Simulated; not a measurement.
Reactions of C$_{2}$H$_{3}$ClHfO$_{2}$, SMILES `C#[C][Hf]([OH])([OH])[Cl]`.

Computed with an electronic-structure code on PBE0-D4/def2-TZVP structures; ΔE is electronic, products minus reactants. CCSD(T)/CBS is the MP2 limit (def2-TZVPP, def2-QZVPP) plus CCSD(T) − MP2 in def2-TZVPP, frozen cores. This one scheme is used for every species. DFT in def2-TZVPP. B3LYP here is the variant with VWN-RPA as its local correlation; programs differ in this. Elements past krypton have def2 core potentials. For Br, Hf outer-core shells are correlated without core-valence functions, which leaves a few kJ/mol of doubt a bond. Scalar relativity is left out up to krypton. One conformer a species, not always the lowest.

```tsv
reaction	B3LYP-D4 (kcal/mol)	r2SCAN-D4 (kcal/mol)	CCSD(T)/CBS(def2) (kcal/mol)
`C#[C][Hf]([OH])([OH])[Cl]` + HCl → `[OH][Hf]([OH])([Cl])[Cl]` + acetylene	-31.3	-31.7	-30.9
`C#[C][Hf]([OH])([OH])[Cl]` + HBr → `[OH][Hf]([OH])([Cl])[Br]` + acetylene	-31.0	-31.6	-31.6
`C#[C][Hf]([OH])([OH])[Cl]` + H–F → `[OH][Hf]([OH])([F])[Cl]` + acetylene	-35.7	-35.9	-33.1
`C#[C][Hf]([OH])([OH])[Cl]` + H₂O → `[OH][Hf]([OH])([OH])[Cl]` + acetylene	-23.1	-22.7	-21.7
`C#[C][Hf]([OH])([OH])[Cl]` + dimethylamine → `C#[C][Hf]([OH])([Cl])[N](C)C` + H₂O	13.8	13.6	12.0
`C#[C][Hf]([OH])([OH])[Cl]` + `CN(C)[Si]O` → `C#[C][Hf]([OH])([Cl])[N](C)C` + `O[Si]O`	4.3	3.9	3.1
`C#[C][Hf]([OH])([OH])[Cl]` + H₂O → `C#[C][Hf]([OH])([OH])[OH]` + HCl	8.4	9.2	9.3
`C#[C][Hf]([OH])([OH])[Cl]` + H–F → `C#[C][Hf]([OH])([OH])[F]` + HCl	-4.4	-4.2	-2.3
`C#[C][Hf]([OH])([OH])[Cl]` + H₂S → `[OH][Hf]([OH])([SH])[Cl]` + acetylene	-14.5	-15.1	-14.6
`C#[C][Hf]([OH])([OH])[Cl]` + `FC(F)=C(F)Br` → `C#[C][Hf]([OH])([OH])[F]` + `F/C(Cl)=C(/F)Br`	-6.3	-5.7	-6.5
```

Largest T1 diagnostic: 0.016, for `C#[C][Hf]([OH])([OH])[F]`.

Wall-clock times of runs on species here (2 to 16 atoms): PBE0-D4/def2-TZVPP single point (20 runs), 0.15 to 4.1 s each on 2 to 4 threads, plus one NVIDIA H100 GPU for one of the runs; PBE0-D4/def2-TZVP vibrational analysis (20 runs), 0.8 s to 2.9 min each on 2 to 4 threads, plus one NVIDIA H100 GPU for one of the runs. They ran on various AMD EPYC, Arm Neoverse and Intel Xeon processors (where recorded). Some hosts and some GPUs were shared, and the program was a development build.
